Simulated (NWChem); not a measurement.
# CH$_{4}$BClF$_{2}$O; SMILES of its parts CO.FB(F)Cl

```xyz
10

B      0.4880    -0.3165     0.0649
F      0.7461    -0.0181     1.3610
F      1.5731    -0.6296    -0.6772
Cl    -0.9894    -1.3388    -0.1927
C     -0.8551     1.9871     0.0807
O      0.0859     1.1558    -0.6049
H     -0.4591     2.3019     1.0557
H     -1.7482     1.3677     0.2226
H     -1.0947     2.8505    -0.5529
H      0.9148     1.6173    -0.8010
```
Atoms are numbered in this order, from 1.

Computed with NWChem. Geometry: optimised at PBE0/def2-SVP. B3LYP is NWChem's, with the RPA form of VWN correlation. Atomic charges in e: unrestrained fits to the electrostatic potential beside Mulliken populations; buried atoms are poorly determined by the fit.

Question: Estimate the computed values for B3LYP/def2-SVP. Quantities: ESP B1; Mulliken B1; ESP F2; Mulliken F2; ESP F3; Mulliken F3; ESP Cl4; Mulliken Cl4; ESP C5; Mulliken C5; relative RMS misfit of the potential (%).

Answer: 
```json
{
  "ESP B1": "0.68",
  "Mulliken B1": "0.19",
  "ESP F2": "-0.34",
  "Mulliken F2": "-0.16",
  "ESP F3": "-0.35",
  "Mulliken F3": "-0.15",
  "ESP Cl4": "-0.29",
  "Mulliken Cl4": "-0.21",
  "ESP C5": "0.16",
  "Mulliken C5": "0.15",
  "relative RMS misfit of the potential (%)": "14"
}
```
